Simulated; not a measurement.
Species: the helium ion He+. Configuration: 2p1 (not the ground configuration).

Method: scalar-relativistic Kohn-Sham, LDA (Slater exchange, Perdew-Zunger correlation), spin-unpolarised, spherical densities, finite nucleus; Gaussian nuclear charge, rms radius 1.6755 fm; without spin polarisation the odd electron is poorly described; computed with a radial shooting solver on a logarithmic mesh with Libxc functionals.

Energy parts (eV):
part                   energy
total                 -12.929
kinetic                12.525
electron-nucleus      -26.108
Hartree                 4.730
exchange-correlation   -4.076

Orbitals (lengths in bohr, moments of r in powers of bohr; r(90%) holds 90 % of the orbital's charge):
orbital,occ.,eigenvalue (eV),<r^2>,r(90%)
1s,0,-48.3999,0.7795,1.36
2p,1,-9.4221,8.224,4.19
3p,0,-2.8242,58.86,10.6

The highest occupied level is 2p at -9.422 eV. The configuration is held as typed, so some empty levels lie below it. The electron density at the nucleus is 1.918e-13 e/bohr^3 (large components only). The density falls to 0.001 e/bohr^3 at r = 3.68 bohr. Summed over all electrons, <r^2> = 8.224 bohr^2, which gives a Langevin (diamagnetic) susceptibility term of -6.51 x 10^-6 cm^3/mol.

The run behind this took 0.04 s of wall time on one thread (processor not recorded).
